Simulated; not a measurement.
Input for the program:
Input:
```yaml
crystal:
  periodic: [false, false, false]
  atoms:
    - {symbol: C, position_ang: [0.00000000, 0.00000000, 0.00000000]}
basis:
  gaussian:
    orbitals: 6-31G
hamiltonian:
  xc: r2scan
total_charge: -1
magnetization: {spin_polarized: true, initial_magnetization: 1}
```

### Question
Estimate the <S^2> that R2SCAN/6-31G returns for this input.

### Answer
1.750. With one net unpaired spin set, the run ends in a broken-symmetry determinant (two 2p electrons up, one down), which mixes doublet and quartet. It is neither a pure doublet nor the quartet ground state of C⁻.

### Question
What is the computed number of basis functions (R2SCAN/6-31G)?

### Answer
9

### Question
Estimate the total energy that R2SCAN/6-31G returns for this input.

### Answer
-37.7886 Eh, for the broken-symmetry state with one net unpaired spin, not for the quartet ground state.

A gas-phase anion may not be bound at this level; its values then depend on the basis.
